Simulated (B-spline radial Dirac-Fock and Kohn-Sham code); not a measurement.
## Ionisation of each subshell: Sg⁸²⁺

System: the Sg⁸²⁺ ion, 1s2 2s2 2p6 3s2 3p6 3d6 (predicted ground configuration); nuclear rms radius 5.9666 fm (A = 269).

The run's input, task.json:

```json
{"items": [{
  "Z": 106,
  "q": 82,
  "cfg": [[1, 0, 2], [2, 0, 2], [2, 1, 6], [3, 0, 2], [3, 1, 6], [3, 2, 6]],
  "A": 269,
  "rrms": 5.9666,
  "do": ["binding"]
}]}
```

Command: `python xray_run.py task.json out`

Model: Dirac-Fock ΔSCF + Breit + QED. Program: a radial atomic solver. Correlation and solid-state effects are left out. Energies are counted from the vacuum level.

All terms are in eV, carry their sign (relaxation lowers the binding energy) and add up to the binding energy; ⟨r⟩ is the mean radius of the orbital in the initial state.

| subshell | −ε (Koopmans) | relaxation | Gaunt | retardation | self-energy | vacuum polarisation | binding energy | ⟨r⟩ (bohr) |
| --- | --- | --- | --- | --- | --- | --- | --- | --- |
| K (1s) | 173016.2 | -59.55 | -879.64 | 84.45 | -628.29 | 198.01 | 171731.2 | 0.011 |
| L1 (2s) | 39808.9 | -17.87 | -117.76 | 9.66 | -116.09 | 36.34 | 39603.2 | 0.044 |
| L2 (2p1/2) | 38841.0 | -23.37 | -192.17 | 13.94 | -21.01 | 7.46 | 38625.9 | 0.035 |
| L3 (2p3/2) | 30786.5 | -16.07 | -109.13 | 27.94 | -11.41 | -0.82 | 30677.1 | 0.047 |
| M1 (3s) | 14960.7 | -2.68 | -29.14 | 2.93 | -29.21 | 9.34 | 14911.9 | 0.114 |
| M2 (3p1/2) | 14542.6 | -3.51 | -45.51 | 3.17 | -6.47 | 2.23 | 14492.5 | 0.106 |
| M3 (3p3/2) | 12457.0 | -2.20 | -26.25 | 7.29 | -3.92 | -0.22 | 12431.7 | 0.125 |
| M4,5 (3d) | 11679.5 | -3.00 | -16.45 | 2.70 | 0.38 | -0.23 | 11662.9 | 0.112 |

For the deepest level, K (1s), the Breit terms make up -0.463 % of the binding energy, QED -0.251 % and orbital relaxation -0.035 %.

Spin-orbit splittings: 2p 7948.8 eV, 3p 2060.8 eV.

Going to the tabulated ground configuration of the next ion removes an electron from M4,5 (3d), computed at 11662.9 eV. NIST lists 11510 ± 170 eV as the ionisation energy of this species (theoretical), -152.86 eV from the computed value, within the stated uncertainty.
